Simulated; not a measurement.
Ga(PMe3)H3 (C₃H₁₂GaP). Total charge 0; singlet. Geometry PBE-D4/def2-SVP, basis def2-TZVP.

| run | HOMO (eV) | LUMO (eV) |
| --- | --- | --- |
| A | -8.54 | 1.03 |
| B | -10.14 | 2.44 |
| C | -6.48 | 0.15 |
| D | -7.38 | 0.44 |
| E | -6.18 | -0.32 |
| F | -6.92 | 0.46 |

LC-ωPBE has ω = 0.4 bohr⁻¹.

**Question.** The runs used BHLYP, LC-ωPBE, PBE, PBE0, r2SCAN, r2SCANh. Estimate which is which.

**Answer.** A BHLYP (50 % exact exchange); B LC-ωPBE (range-separated); C r2SCAN (0 % exact exchange); D PBE0 (25 % exact exchange); E PBE (0 % exact exchange); F r2SCANh (10 % exact exchange). Exact exchange lowers occupied and raises empty levels; among semilocal functionals meta-GGAs tend to open the gap a little, and such runs are hard to tell apart. The gap grows from 5.86 eV (PBE) to 12.58 eV (LC-ωPBE).

Run times: 6 timed runs behind this (inputs of 17 atoms) took 4 to 8 s of wall time each (median 5.5 s), on 4 threads of Arm Neoverse V1. The hosts were shared, and the program was a development build.
